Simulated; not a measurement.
Minus the highest occupied eigenvalue as an estimate of the ionisation energy, U20+ to U39+. The LB94 potential has the -1/r tail that LDA and GGA lack but no energy functional. Calculated with a radial shooting solver on a logarithmic mesh with Libxc functionals: Dirac Kohn-Sham, LB94 model potential, spin-unpolarised, spherical densities, finite nucleus; open shells fill j = l - 1/2 first; Fermi nuclear charge, rms radius 5.8571 fm.

species           configuration   HOMO  -e(HOMO) (eV)  <r> (bohr)  IE, NIST (eV)    kind
U20+              [Xe] 4f14 5d4  5d3/2         500.14       0.779            497  theory
U21+              [Xe] 4f14 5d3  5d3/2         529.85       0.771            525  theory
U22+              [Xe] 4f14 5d2  5d3/2         560.03       0.763            557  theory
U23+              [Xe] 4f14 5d1  5d3/2         590.68       0.755            585  theory
U24+                  [Xe] 4f14  5p3/2         722.53       0.708            730  theory
U25+     [Kr] 4d10 4f14 5s2 5p5  5p3/2         755.59       0.702            770  theory
U26+     [Kr] 4d10 4f14 5s2 5p4  5p3/2         789.05       0.696            800  theory
U27+     [Kr] 4d10 4f14 5s2 5p3  5p3/2         822.94       0.691            840  theory
U28+     [Kr] 4d10 4f14 5s2 5p2  5p1/2         929.79       0.632            930  theory
U29+     [Kr] 4d10 4f14 5s2 5p1  5p1/2         967.13       0.627            970  theory
U30+         [Kr] 4d10 4f14 5s2  5s1/2         1071.6       0.611           1070  theory
U31+         [Kr] 4d10 4f14 5s1  5s1/2         1110.7       0.607           1110  theory
U32+             [Kr] 4d10 4f14  4f7/2         1285.3       0.342           1210  theory
U33+             [Kr] 4d10 4f13  4f7/2         1348.5       0.338           1290  theory
U34+             [Kr] 4d10 4f12  4f7/2         1412.8       0.334           1370  theory
U35+             [Kr] 4d10 4f11  4f7/2         1478.3       0.331           1440  theory
U36+             [Kr] 4d10 4f10  4f7/2         1544.8       0.327           1520  theory
U37+              [Kr] 4d10 4f9  4f7/2         1612.4       0.324           1590  theory
U38+              [Kr] 4d10 4f8  4f7/2         1681.0       0.320           1670  theory
U39+              [Kr] 4d10 4f7  4f7/2         1750.7       0.317           1750  theory

Reference values: NIST Atomic Spectra Database (exp. = measured, semi-emp. = semi-empirical, theory = theoretical value adopted there). Spin polarisation and multiplet splitting are left out.

Beside tabulated values, note that spin-unpolarised runs miss the spin-polarisation part of the exchange energy of open shells.

Cost: 20 timed runs behind this took 0.24 to 0.35 s of wall time each (median 0.29 s), on one thread (processor not recorded).
